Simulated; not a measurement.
Input (RI-MP2/cc-pVQZ):
A basis named .json is the Basis Set Exchange file of that set.

Input:
```yaml
crystal:
  periodic: [false, false, false]
  atoms:
    - {symbol: C, position_ang: [-0.57153523, 0.14375636, 0.12078110]}
    - {symbol: N, position_ang: [0.73489764, -0.28738991, -0.23340796]}
    - {symbol: H, position_ang: [-0.87698954, 0.12027364, 1.22000294]}
    - {symbol: H, position_ang: [-1.32437512, -0.51032725, -0.36254457]}
    - {symbol: H, position_ang: [-0.90475479, 1.19114357, -0.18595523]}
    - {symbol: H, position_ang: [1.39104735, 0.34810127, 0.23766597]}
basis:
  gaussian:
    orbitals: cc-pVQZ
    fitting: {mean_field: def2-universal-jkfit, correlation: cc-pVQZ-RIFIT.json}
total_charge: -1
magnetization: {spin_polarized: false}
correlation: {method: mp2, electrons: outside_noble_gas}
```

End of the output:

```
integrals: 0.15 GiB planned
224 factors; integrals over basis functions are off by at most 4.5e0 eV
mean field: 0.38 GiB planned
mean field evaluation 1: about -2572.4743 eV, gradient 2.1e1 eV
mean field evaluation 2: about -2573.4449 eV, gradient 9.8e0 eV
mean field evaluation 4: about -2573.6718 eV, gradient 5.9e-1 eV
mean field evaluation 8: about -2573.6737 eV, gradient 1.4e-6 eV
mean field -2573.67374106 eV, -94.5807654851 hartree, gradient 1.4e-6 eV, S^2 0.000000; 0 other end points of the search recorded, 0 dependent functions left out
2 core orbitals not correlated
484 factors; their error is unknown
reference -2573.67374106 eV, -94.5807654851 hartree; 7, 7 occupied and 221, 221 virtual orbitals, 484 factors
second order -12.13703684 eV of doubles, -0.00000000 eV of singles
Total energy: -2585.81077789 eV, -95.0267933620 hartree
```
